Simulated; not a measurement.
`[SiH3][NH][AlH][BH]Cl` + `OC(F)(F)F` → `FC(F)(F)OBCl` + `[AlH2][NH][SiH3]`  (cleavage of the B–Al bond)

Program: an electronic-structure code. Geometries: PBE0-D4/def2-TZVP. ΔE: electronic, gas phase. CCSD(T)/CBS is the MP2 limit (def2-TZVPP, def2-QZVPP) plus CCSD(T) − MP2 in def2-TZVPP, frozen cores. DFT in def2-TZVPP. Each species was taken in one conformer, which may not be the lowest.

```csv
species,ωB97X-V energy (Eh)
`[SiH3][NH][AlH][BH]Cl`,-1075.28136
`OC(F)(F)F`,-413.53028
`FC(F)(F)OBCl`,-898.60797
`[AlH2][NH][SiH3]`,-590.25981
```

Question: Work out ΔE.

Answer: ΔE = (-898.60797) + (-590.25981) − (-1075.28136) − (-413.53028) = -0.05614 Eh = -147.4 kJ/mol. CCSD(T)/CBS gives -143.9 kJ/mol.

Largest T1 diagnostic among the species: 0.013.

In def2-TZVPP, CCSD(T) changes the Hartree–Fock value by +15.0 kJ/mol (the triples alone add +1.3 kJ/mol) and MP2 changes it by +9.7 kJ/mol. From PBE to PBE0 (25 % exact exchange), in def2-TZVPP and without D4, ΔE moves by −3.1 kJ/mol.

Wall times of runs on species here: PBE0-D4/def2-TZVP vibrational analysis (3 runs), 60 s to 2.7 min each. They ran on 2 to 4 threads of Arm Neoverse V1 or Arm Neoverse V2 (where recorded). Some shared hosts; development build.
